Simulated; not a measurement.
Reaction (substitution at a C–Si bond): `C=C[SiH](F)F` + `COCO` → `C=COCOC` + `F[SiH2]F`

Computed with an electronic-structure code on PBE0-D4/def2-TZVP structures; ΔE is electronic, products minus reactants. CCSD(T)/CBS is the MP2 limit (def2-TZVPP, def2-QZVPP) plus CCSD(T) − MP2 in def2-TZVPP, frozen cores. This one scheme is used for every species. DFT in def2-TZVPP. B3LYP here is the variant with VWN-RPA as its local correlation; programs differ in this. Each species was taken in one conformer, which may not be the lowest.

(1) Is it downhill or uphill in electronic energy at CCSD(T)/CBS, and by how much? (An estimate is asked.)

(2) What do these levels give: B3LYP-D4, ωB97M-V, PBE, PBE0, B3LYP, MP2/def2-TZVPP, CCSD/def2-TZVPP, CCSD(T)/def2-TZVPP, HF/def2-QZVPP, MP2/def2-QZVPP, MP2/CBS(def2), CCSD/CBS(def2)? (An estimate is asked.)

Largest T1 diagnostic among the species: 0.012.

Results:

(1) The calculation gave: Uphill: ΔE = +65.9 kJ/mol.

(2) The calculation gave: B3LYP-D4 58.1, ωB97M-V 62.6, PBE 56.8, PBE0 60.9, B3LYP 57.5, MP2/def2-TZVPP 63.9, CCSD/def2-TZVPP 63.8, CCSD(T)/def2-TZVPP 62.5, HF/def2-QZVPP 59.4, MP2/def2-QZVPP 65.6, MP2/CBS(def2) 67.2, CCSD/CBS(def2) 67.2 kJ/mol.

From PBE to PBE0 (25 % exact exchange), in def2-TZVPP and without D4, ΔE moves by +4.1 kJ/mol.

Wall-clock times of runs on species here (5 to 14 atoms): PBE0-D4/def2-TZVPP single point (4 runs), 0.6 to 4.4 s each on 2 to 4 threads, plus one NVIDIA H100 GPU for one of the runs; PBE0-D4/def2-TZVP vibrational analysis (2 runs), 4.1 s to 3.5 min each on 2 to 4 threads. They ran on AMD EPYC 7R13 or Arm Neoverse V2 (where recorded). Some hosts and some GPUs were shared with other jobs. The program was a development build.
